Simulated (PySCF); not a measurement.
Cartesian coordinates in Å; atom numbers follow the order of the lines, from 1:
```xyz
13

Rh    0.052    0.000   -0.761
Sn   -0.214   -0.041    1.847
Cl    0.793   -1.899    2.882
Cl    0.796    1.808    2.899
Cl   -2.423   -0.044    2.655
C    -1.364   -0.036   -2.098
O    -2.205   -0.051   -2.862
C     1.975    0.100   -1.198
O     3.084    0.163   -1.428
C    -0.165    1.889   -0.491
O    -0.293    3.011   -0.380
C     0.010   -1.910   -0.557
O    -0.015   -3.042   -0.484
```

Geometry: PBE0-D3(BJ)/def2-SVP; GIAO absolute shieldings from PySCF 2.14.0 with density-fitted response routines, gas phase, scalar relativity only through the core potential, averaged over equivalent atoms.

At PBE0/pcSseg-1 (def2-TZVP on Rh, def2-TZVP on Sn) (298 basis functions, 2.4 min wall time on 1 thread of an Arm Neoverse V1, shared host):
```json
{"atoms": "Cl3/Cl4/Cl5", "σ (ppm)": "720.8"}
{"atoms": "C6/C8/C10/C12", "σ (ppm)": "-28.1"}
{"atoms": "O7/O9/O11/O13", "σ (ppm)": "-112.7"}
```

Problem. What do these become at B3LYP/pcSseg-1 (def2-TZVP on Rh, def2-TZVP on Sn)?

Solution. 
```
        atoms  σ at B3LYP/pcSseg-1 (def2-TZVP on Rh, def2-TZVP on Sn)  change
  Cl3/Cl4/Cl5                                                   682.8   -38.0
C6/C8/C10/C12                                                   -33.4    -5.3
O7/O9/O11/O13                                                  -114.6    -1.9
```

The largest change is at Cl3/Cl4/Cl5 (chlorine bonded to Sn). Cost: 298 basis functions, 110 s wall time on 1 thread of an Arm Neoverse V1, shared host.

Rh, Sn is described by an effective core potential, so it has no shielding of its own here; spin–orbit effects on the atoms bonded to it, which can be large, are absent, and the values of these neighbours are rough. The averaged Cl atoms aren't alike in the static structure (σ from 706 to 730 ppm); the average presumes fast exchange among these sites.
